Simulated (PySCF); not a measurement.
Cl2La (SMILES [Cl][La][Cl]), doublet, geometry from GFN2-xTB (such geometries of metal compounds can be far from the true shape) (the multiplicity is a formal guess) (core potentials on La).

Here is a job for PySCF.
```python
from pyscf import gto, scf, dft

mol = gto.Mole()
mol.atom = '''
    La    0.364856   -0.024101    0.430976
    Cl    0.882485    0.353027   -1.969961
    Cl   -2.105827   -0.272216    0.524924
'''
mol.basis = 'def2-svp'
mol.ecp = {'La': 'def2-svp'}
mol.charge = 0
mol.spin = 1
mol.verbose = 4
mol.build()

mf = dft.UKS(mol)
mf.xc = 'r2scan'
mf.kernel()
```

Problem. What number of basis functions does PySCF with R2SCAN/def2-SVP give?

Solution. 68

Problem. Predict the dipole moment from R2SCAN/def2-SVP.

Solution. 5.57 D

Problem. Estimate the Mulliken (on the basis functions themselves) charges in atom order that R2SCAN/def2-SVP returns for this input.

Solution. La1 0.54, Cl2 -0.27, Cl3 -0.27

Problem. Give the nuclear repulsion energy at the level R2SCAN/def2-SVP.

Solution. 118.4345 Eh

These values belong to the state on which the SCF converged, which isn't shown to be the lowest.

Problem. Roughly what does it cost on one core?

Solution. very roughly 13 core-seconds.
